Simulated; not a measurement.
`OB[CH2][AlH2]` and `CBCBO` differ in one atom or group.

PBE0-D4/def2-TZVP geometries, multiplicity 1. Each molecule was computed in one conformer, which needn't be the lowest.

```csv
property,`OB[CH2][AlH2]`
LUMO energy (PBE0/def2-TZVPP) / eV,-1.43
HOMO–LUMO gap (PBE0/def2-TZVPP) / eV,6.46
HOMO–LUMO gap (B3LYP/def2-TZVPP) / eV,6.02
HOMO energy (PBE/def2-TZVPP) / eV,-6.65
size of the dipole moment (PBE/def2-TZVPP) / D,0.95
LUMO energy (ωB97M-V/def2-TZVPP) / eV,0.18
```

Problem. Give the same properties after the change, and the shifts. (An estimate is asked.)

Solution. The program gave:
```
                                      property  `CBCBO`  shift
            LUMO energy (PBE0/def2-TZVPP) / eV    -1.03   0.40
          HOMO–LUMO gap (PBE0/def2-TZVPP) / eV     7.42   0.96
         HOMO–LUMO gap (B3LYP/def2-TZVPP) / eV     7.00   0.98
             HOMO energy (PBE/def2-TZVPP) / eV    -7.06  -0.41
size of the dipole moment (PBE/def2-TZVPP) / D     2.05   1.10
         LUMO energy (ωB97M-V/def2-TZVPP) / eV     0.93   0.75
```

With PBE0 the HOMO falls by 0.56 eV and the LUMO rises by 0.40 eV, so the gap widens by about 0.96 eV. PBE moves the HOMO by -0.41 eV and ωB97M-V by -0.67 eV. Dipoles are sizes alone; their direction can turn.

B3LYP here is the variant with VWN-RPA as its local correlation; programs differ in this.

Positive LUMOs are unbound, so they and the gaps depend on the basis.

Wall-clock times of runs on species here (10 to 13 atoms): PBE0-D4/def2-TZVPP single point (2 runs), 2.8 to 3.6 s each on 2 to 4 threads; wB97M-V/def2-TZVPP single point (2 runs), 11 to 15 s each on 2 to 4 threads; PBE0-D4/def2-TZVP relaxation (2 runs), 49 to 91 s each on 2 to 4 threads; PBE0-D4/def2-TZVP vibrational analysis, 2.6 min on 2 threads. The processor was Arm Neoverse V1. The hosts were shared with other jobs. The program was a development build.
